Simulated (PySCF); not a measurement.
**17O chemical shifts**

- geometry from GFN2-xTB
- NMR shieldings at PBE0/pcSseg-1/GIAO
- program: PySCF 2.14.0 with density-fitted response routines
- single conformer, no solvent, no relativistic terms, fast rotation and ring inversion assumed for equivalent nuclei

Shieldings were converted by a linear fit to measured shifts: 17O (scatter 10.7 ppm rms, 12.2 ppm with the 3 outliers that the fit left out vs liquid water, solution or neat liquid). Occasional misses reach two or three times the rms, and more in compound classes unlike the fitted ones.

(1) Give the 17O shifts of `CCO[C@@H](F)[Si@H]1CC=C[SiH2]1`, `COC[C@@H]1[SiH2]C=C[SiH2][C@H]1F`, `C=C(COC)C[C@H](F)Cl`, `C=C[Si@@H]1[C@@H](CF)C[Si@@H]1OC`, `C=C[C@@H](F)/C(=C/[SiH3])CO[SiH3]`.

(2) Order these by 17O shift, lowest first.
A. CC(C)[Si@@H](F)[C@@H]1OC=C[SiH2]1
B. C=C[Si@@H]1[C@@H](CF)C[Si@H]1OC
C. C[SiH2]C[C@@H]1CC(=O)[SiH2][C@H]1F
D. CCO[C@@H](F)[Si@@H]1CC=C[SiH2]1

Answers

(1) 
```csv
compound,environment,δ (ppm)
CCO[C@@H](F)[Si@H]1CC=C[SiH2]1,ether oxygen,68.1
COC[C@@H]1[SiH2]C=C[SiH2][C@H]1F,ether oxygen,-9.8
C=C(COC)C[C@H](F)Cl,ether oxygen,-16.0
C=C[Si@@H]1[C@@H](CF)C[Si@@H]1OC,"oxygen bonded to C, Si",-26.8
C=C[C@@H](F)/C(=C/[SiH3])CO[SiH3],"oxygen bonded to C, Si",-18.2
```

(2) B (-28.1 ppm, oxygen bonded to C, Si), D (61.3 ppm, ether oxygen), A (93.0 ppm, ether oxygen), C (763.0 ppm, carbonyl oxygen).

Cost: 9 timed runs behind this (PBE0/pcSseg-1 NMR shielding; inputs of 19 to 23 atoms) took 42 s to 2.5 min of wall time each (median 2.1 min), on one thread of Arm Neoverse N1 or Arm Neoverse V1. The hosts were shared with other jobs.
